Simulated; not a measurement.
Total energies of C4H14Si4, a cluster cut from wurtzite SiC (hydrogen-capped) from the program at PBE0-D4/def2-TZVP, gas phase (1 Eh = 27.2114 eV = 2625.5 kJ/mol). The reference geometry is relaxed at PBE-D4/def2-SVP.

```csv
atom,x (Å),y (Å),z (Å)
Si1,0.613,0.995,-1.658
C2,1.006,-0.869,-1.525
Si3,0.754,1.207,1.446
C4,-0.323,1.528,-0.089
C5,1.132,-0.662,1.540
Si6,0.339,-1.601,0.094
Si7,-1.951,0.552,0.050
C8,-1.535,-1.308,0.152
H9,1.887,1.793,-1.789
H10,-0.234,1.268,-2.876
H11,2.103,-1.028,-1.579
H12,0.563,-1.409,-2.388
H13,2.035,1.998,1.345
H14,0.024,1.660,2.686
H15,-0.553,2.614,-0.153
H16,2.230,-0.825,1.532
H17,0.757,-1.075,2.501
H18,0.651,-3.075,0.180
H19,-2.820,0.833,-1.151
H20,-2.705,0.990,1.281
H21,-2.021,-1.849,-0.688
H22,-1.950,-1.737,1.089
```

```csv
state,geometry,energy (Eh)
charge 0 singlet,reference,-1318.33271
charge 1 doublet,reference,-1317.98082
free Si atom (triplet),–,-289.24943
free C atom (triplet),–,-37.80537
free H atom (doublet),–,-0.50104
```

(1) Work out the vertical ionisation energy to the doublet.

(2) What is the binding energy per atom against free atoms?

(1) E(charge 1 doublet) − E(charge 0 singlet) = -1317.98082 − (-1318.33271) = 0.35189 Eh = 9.58 eV. For comparison, −ε of the highest occupied level is 7.98 eV at this level, 1.60 eV less.

(2) Atoms: 4 × (-289.24943) + 4 × (-37.80537) + 14 × (-0.50104) = -1315.23376 Eh. Binding: -1315.23376 − (-1318.33271) = 3.09895 Eh = 84.33 eV, or 3.83 eV for each of 22 atoms (no zero-point energy, no counterpoise term).

Run times: of two timed runs behind this (PBE0-D4/def2-TZVP single point; inputs of 22 atoms), the shorter took 11 s of wall time and the longer 2.3 min, on 4 threads of Arm Neoverse V2. Launch command: `dft run in.yaml --threads 4 --pin off --events-out ev --progress --plain --max-ram 4787MiB`. The hosts were shared with other jobs. The program was a development build.
